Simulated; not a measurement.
Consider the ligand exchange at a Ge–N bond: `B[NH][GeH3]` + `CCN` → `CC[NH][GeH3]` + `BN`.

Computed with an electronic-structure code on PBE0-D4/def2-TZVP structures; ΔE is electronic, products minus reactants. CBS: MP2 limit from def2 TZ/QZ plus the TZ coupled-cluster correction, frozen cores. This one scheme is used for every species. Functionals use def2-TZVPP. For Ge outer-core shells are correlated without core-valence functions, which leaves a few kJ/mol of doubt a bond. Scalar relativity is left out up to krypton. One conformer a species, not always the lowest.

```tsv
level	ΔE (kJ/mol)
revPBE-D4	-3.1
ωB97X-V	-0.9
PBE-QIDH	-0.6
PBE	-1.5
CCSD/def2-SVP	-2.5
CCSD/def2-TZVPP	0.8
CCSD(T)/def2-TZVPP	0.2
MP2/def2-QZVPP	-2.2
```

Q: What does CCSD(T)/CBS give? (Estimate.)

A: Computed: -1.0 kJ/mol. The listed levels differ from it by -2.1, 0.1, 0.4, -0.5, -1.5, 1.8, 1.2, -1.2 kJ/mol.

Q: What do rigid-rotor, harmonic-oscillator terms from PBE0-D4/def2-TZVP frequencies (298.15 K, 1 bar) make of the CCSD(T)/CBS value? (An estimate is asked.)

A: The calculation gave: ΔZPE = -1.5 kJ/mol, ΔH = -1.8 kJ/mol, ΔS = -8 J/(mol·K), ΔG = +0.7 kJ/mol.

Largest T1 diagnostic among the species: 0.013.

Leaving LDA and LC-ωPBE aside and taking each functional with its dispersion term where it has one, the values, not all of them listed here, spread over 2.6 kJ/mol, from BLYP-D4 to PBE-QIDH. LDA lies −3.3 kJ/mol from PBE without D4.

CCSD(T)/CBS has its own doubt, a few kJ/mol and more with outer-core shells, so smaller differences from it don't rank the levels.

Wall-clock times of runs on species here (6 to 13 atoms): revPBE-D4/def2-TZVPP single point (4 runs), 0.55 to 4.8 s each on 2 threads; PBE0-D4/def2-TZVP vibrational analysis (4 runs), 9 s to 1.7 min each on 2 threads, plus one NVIDIA H100 GPU for one of the runs. The processor was AMD EPYC 7R13 (where recorded). Some hosts and some GPUs were shared, so the times are rough. The program was a development build.
